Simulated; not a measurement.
triplet silylene (H2Si), triplet, at a GFN2-xTB geometry.

Here is a job for the program.
Input:
```yaml
crystal:
  periodic: [false, false, false]
  atoms:
    - {symbol: Si, position_ang: [-0.00639139, -0.00195053, 0.08523542]}
    - {symbol: H, position_ang: [0.04566728, 1.28384221, -0.56751131]}
    - {symbol: H, position_ang: [0.04381220, -1.25653473, -0.62578461]}
basis:
  gaussian:
    orbitals: cc-pVDZ
magnetization: {spin_polarized: true, initial_magnetization: 2}
correlation: {method: mp2, electrons: outside_noble_gas}
```

**Question.** What does this run give for the total energy, SCF-reference <S^2>, MP2 correlation energy, number of basis functions?

**Answer.** 
```yaml
total_energy: -7893.5414 eV
SCF-reference <S^2>: 2.006
MP2 correlation energy: -0.0723 Eh
number_of_basis_functions: 28
```
